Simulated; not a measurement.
`C[S][AlH][O][InH2]`. Total charge 0; spin multiplicity 1. In takes the def2 core potential.

```xyz
11

C    -1.381   -1.723   -0.417
S    -1.778   -0.435   -1.643
Al   -0.365    1.137   -1.123
O     0.697    0.918    0.149
In    2.080    1.159    1.540
H    -0.555   -1.415    0.222
H    -1.109   -2.637   -0.943
H    -2.262   -1.912    0.196
H    -0.390    2.459   -1.988
H     1.490    1.989    2.911
H     3.574    0.461    1.096
```

Q: What are the harmonic wavenumbers in cm⁻¹ at PBE0-D4/def2-TZVP (finite differences of forces, unscaled)? (Estimate.)

A: Computed: 25, 32, 50, 62, 123, 127, 222, 384, 416, 474, 499, 548, 564, 664, 727, 973, 981, 1010, 1345, 1474, 1476, 1863, 1866, 1941, 3067, 3156, 3164.

Q: Is this a minimum?

A: Yes, all 27 modes are real.

Q: Give the ideal-gas thermochemistry at 298.15 K and 1 bar (rigid rotor, harmonic oscillator; point group C1, symmetry number 1).

A: Zero-point energy 162.9 kJ/mol; H(298) − E = 191.5 kJ/mol; entropy 444.8 J/(mol·K), of which translation 175.4, rotation 125.2, vibration 144.2; G(298) − E = 58.9 kJ/mol. Modes under 100 cm⁻¹ are hindered rotations or soft bends, so the harmonic entropy is rough.

Wall times of runs on this molecule (11 atoms): PBE0-D4/def2-TZVP vibrational analysis, 3 min; PBE0-D4/def2-TZVP relaxation, 3.1 min. They ran on 4 threads of Intel Xeon at 2.6 GHz. The hosts were shared, and the program was a development build.
